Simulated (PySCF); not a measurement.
Level of theory: PySCF with PBE-D3(BJ)/def2-TZVPD // PBE0-D3(BJ)/def2-TZVPD. Isolated molecules, 0 K electronic values unless said otherwise. 

Reference species (SMILES): `[BH2-]` (charge -1, multiplicity 3).

- highest occupied spin orbital: 2.80 eV

After one change (still charge -1, multiplicity 3): the highest occupied spin orbital drops to 1.24 eV. Both orbital energies are positive: the orbitals are unbound at this level, and their energies depend on the basis.

**Question.** Which change was made? The new species is one of these.
A. `[BH-]C=O`
B. `[BH-]B`
C. `[BH-]S`
D. `[BH-]C#N`

**Answer.** A, `[BH-]C=O`
